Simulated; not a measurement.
Reactions of C$_{2}$H$_{5}$BOSi (`BO[SiH2]C#C`).

Computed with an electronic-structure code on PBE0-D4/def2-TZVP structures; ΔE is electronic, products minus reactants. CCSD(T)/CBS is the MP2 limit (def2-TZVPP, def2-QZVPP) plus CCSD(T) − MP2 in def2-TZVPP, frozen cores. This one scheme is used for every species. Each species was taken in one conformer, which may not be the lowest.

Problem. Order these by ΔE at CCSD(T)/CBS, lowest first. (An estimate is asked.)
A. `BO[SiH2]C#C` + `N=CF` → `BC(=N)F` + `C#C[SiH2]O`
B. `BO[SiH2]C#C` + `N[SiH]([SiH3])Cl` → `C#C[SiH2]N` + `BO[SiH]([SiH3])Cl`
C. `BO[SiH2]C#C` + `F[CH2][AlH2]` → `C#C[SiH2][CH](F)[AlH2]` + `BO`
D. `BO[SiH2]C#C` + `CCN[SiH2]Cl` → `BN(CC)[SiH2]Cl` + `C#C[SiH2]O`
E. `BO[SiH2]C#C` + `[AlH3]` → `[BH2][AlH2]` + `C#C[SiH2]O`

Solution. D (-0.4 kcal/mol), B (+1.8 kcal/mol), C (+16.8 kcal/mol), A (+31.8 kcal/mol), E (+39.5 kcal/mol).

Largest T1 diagnostic: 0.014, for `BC(=N)F`.

Wall-clock times of runs on species here: CCSD(T)/def2-QZVPP single point (4 runs), 4.9 s to 5.7 min each. They ran on 2 threads of Arm Neoverse V2 or Intel Xeon Platinum 8488C (where recorded). Some shared hosts; development build.
